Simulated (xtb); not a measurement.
xtb input (GFN1-xTB):

```bash
xtb mol.xyz --gfn 1 --opt tight --chrg 0 --uhf 2
```
mol.xyz:
```
3

Be    -0.00000000    -0.00000000    -1.40761641
O      0.00000000     0.00000000     0.00000000
Be     0.00000000     0.00000000     1.40761641
```

End of the output:

```
         :::::::::::::::::::::::::::::::::::::::::::::::::::::
         ::                     SUMMARY                     ::
         :::::::::::::::::::::::::::::::::::::::::::::::::::::
         :: total energy              -6.205588499874 Eh    ::
         :: gradient norm              0.000130900216 Eh/a0 ::
         :: HOMO-LUMO gap              3.283550880344 eV    ::
         ::.................................................::
         :: SCC energy                -6.251467866349 Eh    ::
         :: -> electrostatic           0.062749684860 Eh    ::
         :: repulsion energy           0.046677260427 Eh    ::
         :: dispersion energy         -0.000797893952 Eh    ::
         :: halogen bond corr.         0.000000000000 Eh    ::
         :: add. restraining           0.000000000000 Eh    ::
         :: total charge              -0.000000000000 e     ::
         :::::::::::::::::::::::::::::::::::::::::::::::::::::

           -------------------------------------------------
          |                Property Printout                |
           -------------------------------------------------

    * Orbital Energies and Occupations

         #    Occupation            Energy/Eh            Energy/eV
      -------------------------------------------------------------
         1        2.0000           -0.6637581             -18.0618
         2        2.0000           -0.4763816             -12.9630
         3        2.0000           -0.4526723             -12.3178
         4        2.0000           -0.4526723             -12.3178
         5        1.0000           -0.3001450              -8.1674
         6        1.0000           -0.2706136              -7.3638 (HOMO)
         7                         -0.1499454              -4.0802 (LUMO)
         8                         -0.1499454              -4.0802
         9                         -0.0842676              -2.2930
        10                         -0.0842676              -2.2930
        11                          0.3001319               8.1670
        12                          0.6485164              17.6470
      -------------------------------------------------------------
                  HL-Gap            0.1206683 Eh            3.2836 eV
             Fermi-level           -0.2933441 Eh           -7.9823 eV

  Mulliken/CM5 charges         n(s)   n(p)   n(d)
     1Be    0.31490  0.50357   0.912  0.773  0.000
     2O    -0.62981 -1.00714   1.717  4.913  0.000
     3Be    0.31490  0.50357   0.912  0.773  0.000

Wiberg/Mayer (AO) data.
largest (>0.10) Wiberg bond orders for each atom

 ---------------------------------------------------------------------------
     #   Z sym  total        # sym  WBO       # sym  WBO       # sym  WBO
 ---------------------------------------------------------------------------
     1   4 Be   1.218 --     2 O    1.131
     2   8 O    2.262 --     1 Be   1.131     3 Be   1.131
     3   4 Be   1.218 --     2 O    1.131
 ---------------------------------------------------------------------------

Topologies differ in total number of bonds
Writing topology from bond orders to xtbtopo.mol

 dipole moment from electron density (au)
     X       Y       Z
  -0.0000   0.0000   0.0000  total (Debye):    0.000

           -------------------------------------------------
          |                Geometry Summary                 |
           -------------------------------------------------

      molecular mass/u    :       34.0237711
   center of mass at/Å    :        0.0000000      -0.0000000      -0.0000000
  moments of inertia/u·Å² :        0.5654790E-30   0.3657988E+02   0.3657988E+02
rotational constants/cm⁻¹ :        0.2981124E+32   0.4608443E+00   0.4608443E+00

 * 2 selected distances

     #   Z          #   Z                                           value/Å
     1   4 Be       2   8 O                                       1.4245941 (min)
     2   8 O        3   4 Be                                      1.4245941 (max)
Note: The following floating-point exceptions are signalling: IEEE_UNDERFLOW_FLAG IEEE_DENORMAL
normal termination of xtb

 * 1 distinct bonds (by element types)

   Z      Z             #   av. dist./Å        max./Å        min./Å
   4 Be   8 O           2     1.4245941     1.4245941     1.4245941

optimized geometry written to: xtbopt.xyz

           -------------------------------------------------
          | TOTAL ENERGY               -6.205588499874 Eh   |
          | GRADIENT NORM               0.000130900216 Eh/α |
          | HOMO-LUMO GAP               3.283550880344 eV   |
           -------------------------------------------------

------------------------------------------------------------------------
------------------------------------------------------------------------
 total:
 SCF:
 ANC optimizer:
```
